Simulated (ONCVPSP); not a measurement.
Pseudopotential generation for fermium (Fm): ONCV, PBE, fully relativistic.

Fm (Z = 100), optimised norm-conserving Vanderbilt (ONCV), made with ONCVPSP 4.0.1 (PBE, fully relativistic). Core [Xe] 4f14 5d10 5f11, reference 6s2 6p6 6d1 7s1.75 7p0.25. Waves: 6s+7s: rc 2.30 bohr, ncon 4, nbas 8, qcut 6.3 1/bohr, 3 projectors, debl 3.7 Ha; 6p+7p: rc 2.90 bohr, ncon 3, nbas 7, qcut 4.5 1/bohr, 2 projectors; 6d: rc 3.90 bohr, ncon 3, nbas 8, qcut 3.9 1/bohr, 3 projectors, debl 3.6 Ha. Local part: polynomial inside 2.05 bohr (lpopt 5, dvloc0 0 Ha). Core correction: none.

Open shells are filled in proportion to 2j + 1.

Task: Estimate the cutoffs (Ha) at which the residual kinetic energy of the hardest occupied pseudo-wave falls to 1 and 0.1 mHa per electron.

Result: 12 Ha and 14 Ha.

Task: Does the potential have ghost states?

Result: No bound ghost flagged; GHOST(+) flagged for d3/2 at 171.1 eV, s at 261.1 eV.

Its largest configuration-test error is -17 meV (6s2 6p6 6d1 7s1 7p0). 2 of 4 tests not solved or not reliable.

The ONCVPSP run behind this took 8.5 s of wall time on one thread (processor not recorded).
